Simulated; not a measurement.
The gradient vanishes at this geometry of TiCl3(OH).

```xyz
6

Ti     0.3508     0.1819    -0.0946
Cl     2.1136     1.4245    -0.6394
Cl     0.6874    -1.4973     1.5715
Cl     0.2847    -2.0405    -0.9695
O     -1.2412     0.9787    -0.0127
H     -2.1953     0.9528     0.1445
```
Charge 0, spin multiplicity 3.

Question: A frequency calculation with PBE/def2-TZVP, unrestricted as run follows. What does it show?

Answer: Minimum. Harmonic wavenumbers (cm⁻¹): 60, 91, 104, 134, 211, 229, 266, 290, 324, 447, 770, 3794. At this level the state lies 71.4 kcal/mol above the end found at multiplicity 1. At this point <S²> = 2.01.
